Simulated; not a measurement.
`C=C(F)[SiH2]N` + H₂ → `C=C(F)[SiH3]` + NH₃  (hydrogenolysis of the Si–N bond)

Calculated with an electronic-structure code (gas phase, PBE0-D4/def2-TZVP geometries, no zero-point term in ΔE). CCSD(T)/CBS is the MP2 limit (def2-TZVPP, def2-QZVPP) plus CCSD(T) − MP2 in def2-TZVPP, frozen cores. This one scheme is used for every species. DFT in def2-TZVPP. B3LYP here is the variant with VWN-RPA as its local correlation; programs differ in this. One conformer a species, not always the lowest.

```
        level  ΔE (kJ/mol)
       PBE-D4         28.0
     B3LYP-D4         31.4
          PBE         23.5
HF/def2-QZVPP         20.8
```

Problem. What does CCSD(T)/CBS give? (An estimate is asked.)

Solution. The calculation gave: +31.8 kJ/mol. The listed levels differ from it by -3.8, -0.4, -8.3, -11.0 kJ/mol.

Largest T1 diagnostic among the species: 0.013.

The D4 term adds +7.1 kJ/mol with B3LYP and +3.9 kJ/mol with PBE0; it sums over pairs of atoms, weighted by their polarisabilities, and B3LYP, whose exchange is more repulsive, gets the larger term. In def2-TZVPP, CCSD(T) changes the Hartree–Fock value by +8.8 kJ/mol (the triples alone add +2.5 kJ/mol) and MP2 changes it by +16.3 kJ/mol.

CCSD(T)/CBS has its own doubt, a few kJ/mol and more with outer-core shells, so smaller differences from it don't rank the levels.

Wall-clock times of runs on species here (2 to 11 atoms): PBE0-D4/def2-TZVPP single point (4 runs), 0.05 to 2.4 s each; CCSD(T)/def2-TZVPP single point (4 runs), 0.1 s to 2.1 min each. They ran on 2 to 4 threads of various AMD EPYC and Arm Neoverse processors (where recorded). Some hosts were shared with other jobs. The program was a development build.
